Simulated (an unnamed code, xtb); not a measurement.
One start relaxed at several levels (xtb for GFN2-xTB, else the unnamed code in def2-TZVPD; the unnamed code runs restricted): [pentafluorosilicate]− (intended: SMILES F[Si-](F)(F)(F)F), bond Si2-F6 stretched by 0.5 A.

```xyz
6

F      0.9472    -1.4491    -0.0658
Si     0.0570    -0.0647    -0.0057
F      0.1351    -0.0231    -1.6494
F      0.5927     0.1295     1.5417
F     -1.4281    -0.6410     0.2319
F     -0.3037     2.0484    -0.0527
```
Charge -1, spin multiplicity 1.

The start has about Cs symmetry, which a relaxation tends to keep; saddle points are then followed down their imaginary modes, and whether a run stops on one can hang on numerical noise. Bonds are judged by distance (1.2 times the sum of covalent radii, 1.32 for bridging hydrogen, 1.5 where pieces are held stiffly; atoms across a flat four-ring of two O, N, S or halogen bridges, and doubly bridged s-block atoms, are not joined).

| level | first stationary point | lowering from it (kcal/mol) | final structure | point group | F–Si bonds (Å) | lowest mode (cm⁻¹) | rough cost (core-s, shared machine) |
|---|---|---|---|---|---|---|---|
| GFN2-xTB | minimum | 0.0 | same bonds | D3h | 1.628 to 1.654 | 84 | - |
| PBE | first-order saddle, 96i cm⁻¹ | 2.9 | same bonds | D3h | 1.649 to 1.691 | 133 | 300 |
| B3LYP (VWN5) | minimum | 0.0 | same bonds | D3h | … | … | 500 |

**Question.** Estimate the withheld B3LYP (VWN5) entries.

**Answer.** 
- B3LYP (VWN5), F–Si bonds (Å): 1.634 to 1.678
- B3LYP (VWN5), lowest mode (cm⁻¹): 140
